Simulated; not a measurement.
The numbers below are computed, except where a source is named.
All-electron atom: Lu29+ in [Kr] 4d6. Level of theory: Dirac Kohn-Sham, HCTH/407, spin-unpolarised, spherical densities, finite nucleus; open shells fill j = l - 1/2 first; Fermi nuclear charge, rms radius 5.37 fm (a radial shooting solver on a logarithmic mesh with Libxc functionals).

Unscreened Slater integrals over Kohn-Sham orbitals (eV). Large and small components are both included. Empty in this configuration: 4f5/2.

integral          value
F0(4d5/2,4d5/2)  52.348
F2(4d5/2,4d5/2)  26.777
F4(4d5/2,4d5/2)  18.218
F0(4d5/2,4d3/2)  52.714
F2(4d5/2,4d3/2)  26.930
G2(4d5/2,4d3/2)  26.828
G4(4d5/2,4d3/2)  18.256
F0(4d5/2,4p3/2)  52.335
F2(4d5/2,4p3/2)  26.924
G1(4d5/2,4p3/2)  33.472
G3(4d5/2,4p3/2)  21.441
F0(4d5/2,4p1/2)  53.620
G3(4d5/2,4p1/2)  22.032
F0(4d5/2,4f5/2)  53.460
F2(4d5/2,4f5/2)  26.831
F4(4d5/2,4f5/2)  17.489
G1(4d5/2,4f5/2)  27.985
G3(4d5/2,4f5/2)  19.194
G5(4d5/2,4f5/2)  14.074
F0(4d3/2,4d3/2)  53.092
F2(4d3/2,4d3/2)  27.103
F0(4d3/2,4p3/2)  52.695
F2(4d3/2,4p3/2)  27.054
G1(4d3/2,4p3/2)  33.379
G3(4d3/2,4p3/2)  21.425
F0(4d3/2,4p1/2)  54.018
G1(4d3/2,4p1/2)  34.989
F0(4d3/2,4f5/2)  53.871
F2(4d3/2,4f5/2)  27.118
G1(4d3/2,4f5/2)  28.720
G3(4d3/2,4f5/2)  19.612
F0(4p3/2,4p3/2)  52.451
F2(4p3/2,4p3/2)  27.421
F0(4p3/2,4p1/2)  53.714
G2(4p3/2,4p1/2)  27.603
F0(4p3/2,4f5/2)  53.506
F2(4p3/2,4f5/2)  27.160
G2(4p3/2,4f5/2)  21.788
G4(4p3/2,4f5/2)  15.946
F0(4p1/2,4p1/2)  55.125
F0(4p1/2,4f5/2)  54.972
G2(4p1/2,4f5/2)  23.601
F0(4f5/2,4f5/2)  55.655
F2(4f5/2,4f5/2)  29.677
F4(4f5/2,4f5/2)  19.423

The calculation behind this took 0.1 s (wall time) on one thread (processor not recorded).
